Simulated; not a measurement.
Reactions of `[CH3][Sc]([NH2])[NH2]`.

Computed with an electronic-structure code on PBE0-D4/def2-TZVP structures; ΔE is electronic, products minus reactants. CCSD(T)/CBS is the MP2 limit (def2-TZVPP, def2-QZVPP) plus CCSD(T) − MP2 in def2-TZVPP, frozen cores. Elements past krypton have def2 core potentials. For Mo, Sc, Sn outer-core shells are correlated without core-valence functions, which leaves a few kJ/mol of doubt a bond. Scalar relativity is left out up to krypton. Each species was taken in one conformer, which may not be the lowest.

Order these by ΔE at CCSD(T)/CBS, lowest first. (Best estimate.)
A. `[CH3][Sc]([NH2])[NH2]` + `N[Si](N)(N)N` → `[NH2][Sc]([NH2])[NH2]` + `C[Si](N)(N)N`
B. `[CH3][Sc]([NH2])[NH2]` + `[O]=[Mo](=[O])([F])[Cl]` → `[NH2][Sc]([NH2])[F]` + `[CH3][Mo](=[O])(=[O])[Cl]`
C. `[CH3][Sc]([NH2])[NH2]` + `O[SiH](S)CCl` → `[NH2][Sc]([NH2])[OH]` + `C[SiH](S)CCl`
D. `[CH3][Sc]([NH2])[NH2]` + `C[SiH2][SnH2][CH3]` → `[CH3][Sc]([CH3])[NH2]` + `[CH3][SnH2][SiH2]N`
E. `[CH3][Sc]([NH2])[NH2]` + `C[N](C)[Al]([OH])[OH]` → `C[N](C)[Sc]([NH2])[NH2]` + `[CH3][Al]([OH])[OH]`

B (-32.5 kcal/mol), C (-23.4 kcal/mol), A (-13.6 kcal/mol), E (-10.0 kcal/mol), D (+20.2 kcal/mol).

Largest T1 diagnostic: 0.025, for `[CH3][Mo](=[O])(=[O])[Cl]`.

Wall-clock times of runs on species here: PBE0-D4/def2-TZVP vibrational analysis (12 runs), 54 s to 4.5 min each. They ran on 2 to 4 threads of various AMD EPYC, Arm Neoverse and Intel Xeon processors (where recorded), plus one NVIDIA H100 GPU for one of the runs. Some shared hosts and GPUs; development build.
